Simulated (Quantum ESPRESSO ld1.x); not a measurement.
Problem. The mean radii <r> (bohr) of the occupied orbitals of an atom or ion are listed with their occupations. Calculated with ld1.x of Quantum ESPRESSO 7.5: scalar-relativistic Kohn-Sham, LDA (Slater exchange, VWN5 correlation), spin-polarised, spherical densities, point nucleus.

| orbital | occ. | <r> |
|---|---|---|
| 1s up | 1 | 0.01299 |
| 1s down | 1 | 0.01299 |
| 2s up | 1 | 0.05454 |
| 2s down | 1 | 0.05454 |
| 2p up | 3 | 0.05132 |
| 2p down | 3 | 0.05132 |
| 3s up | 1 | 0.1408 |
| 3s down | 1 | 0.1408 |
| 3p up | 3 | 0.1458 |
| 3p down | 3 | 0.1458 |
| 3d up | 5 | 0.1328 |
| 3d down | 5 | 0.1328 |
| 4s up | 1 | 0.3027 |
| 4s down | 1 | 0.3027 |
| 4p up | 3 | 0.3271 |
| 4p down | 3 | 0.3270 |
| 4d up | 5 | 0.3374 |
| 4d down | 5 | 0.3372 |
| 4f up | 7 | 0.3275 |
| 4f down | 7 | 0.3273 |
| 5s up | 1 | 0.5979 |
| 5s down | 1 | 0.5972 |
| 5p up | 3 | 0.6561 |
| 5p down | 3 | 0.6555 |
| 5d up | 2 | 0.7152 |

Name the element and its charge. Open shells, if any, are filled with parallel spins first.

Solution. Z = 95, americium, charge +25: Am25+ in [Xe] 4f14 5d2. The 1s radius gives Z: for a bare nucleus <r> = (2 gamma + 1)/(2Z) with gamma = sqrt(1 - (Z/c)^2), 0.01285 bohr for Z = 95, and screening makes it slightly larger (0.01299 here). The occupations add up to 70, and the charge is Z minus that.

Cost: the run behind this needed 0.96 s of wall time on one thread (processor not recorded).
